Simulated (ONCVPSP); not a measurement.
**Before and after: ONCV potential for mendelevium**

```json
{"Element": "Md", "Generator": "ONCVPSP 4.0.1", "Type": "optimised norm-conserving Vanderbilt (ONCV)", "Functional": "PBE", "Relativity": "scalar-relativistic", "Frozen core": "[Xe] 4f14 5d10", "Valence charge": "23", "Reference configuration": "5f13 6s2 6p6 7s2", "Partial waves": "6s+7s: rc 1.90 bohr, ncon 4, nbas 7, qcut 6.4 1/bohr, 3 projectors, debl 3.1 Ha; 6p: rc 1.50 bohr, ncon 4, nbas 8, qcut 5.3 1/bohr, 2 projectors, debl 4 Ha; d scattering state at 0.02 Ha: rc 1.80 bohr, ncon 4, nbas 9, qcut 4.6 1/bohr, 3 projectors, debl 3.5 Ha; 5f: rc 1.05 bohr, ncon 4, nbas 8, qcut 9.4 1/bohr, 2 projectors, debl 1.3 Ha", "Local potential": "polynomial inside 1.00 bohr (lpopt 4, dvloc0 1 Ha)", "Core correction": "Teter function, fcfact 3, rcfact 1.15"}
```

In the d channel the program set the typed energies aside and used 0.050, 3.550, 7.050 Ha.

All-electron outer shells of the reference configuration (PBE, scalar-relativistic, ld1.x):

```
shell  level (eV)  outermost node (bohr)  outermost maximum (bohr)
   6s      -62.01                   0.65                      1.12
   6p      -25.26                   0.75                      1.38
   5f       -5.39                   0.36                      0.81
   7s       -4.09                   1.47                      3.15
```

Change: s: rc 1.62.

Cutoffs: the cutoffs (Ha) at which the residual kinetic energy of the hardest occupied pseudo-wave falls to 1 and 0.1 mHa per electron; they do not see the model core or the augmentation charge, which bear on the density cutoff. Errors are all-electron minus pseudo energies relative to the spin-unpolarised reference configuration.

Question: Predict the effect on cutoff, ghosts and configuration errors.

Answer: The potential gets neither clearly harder nor softer (241 Ha and 306 Ha → 241 Ha and 306 Ha); a bound ghost appears in s, which as a rule spoils a file; the lowest positive-energy flag moves from s at 17.0 eV to p at 141.7 eV; of the 4 tests that both files solve, the error grows in 1 and shrinks in 0 by more than 15 % and 0.3 meV (median size 9.4 → 9.9 meV).

```csv
quantity,base,changed
"cutoff, loose",241 Ha,241 Ha
"cutoff, tight",306 Ha,306 Ha
loose cutoff by channel,"s 15 Ha, p 50 Ha, f 241 Ha","s 19 Ha, p 50 Ha, f 241 Ha"
bound ghosts,none,s
GHOST(+) flags under 300 eV,"s at 17.0 eV, p at 141.7 eV, d at 273.9 eV","p at 141.7 eV, d at 273.9 eV"
"error for 5f13 6s2 6p6 7s1, meV [ΔE 6.81 eV]",-5.0,-5.0
"error for 5f13 6s2 6p6 7s0, meV [ΔE 19.59 eV]",-13,-13
"error for 5f12 6s2 6p6 7s0, meV [ΔE 47.55 eV]",+12,+17
"error for 5f13 6s2 6p6 7s0 7p1, meV [ΔE 11.43 eV]",-6.8,-6.7
p: phases at 1.52 bohr within 0.05 rad from the reference energy up to (Ha; the scan ends near 5),to the end of the scan,to the end of the scan
d: phases at 1.83 bohr within 0.05 rad from the reference energy up to (Ha; the scan ends near 5),to the end of the scan,to the end of the scan
f: phases at 1.07 bohr within 0.05 rad from the reference energy up to (Ha; the scan ends near 5),to the end of the scan,to the end of the scan
"rms error of d²Exc/dni dnj with the model core, mHa",2.38,2.41
```

 A true bound ghost makes a file unfit for plane-wave use even where its test errors are small: the radial tests pick states by their node count and pass the ghost by.

Of two timed runs behind this, the shorter took 6.4 s of wall time and the longer 6.9 s, on one thread (processor not recorded).
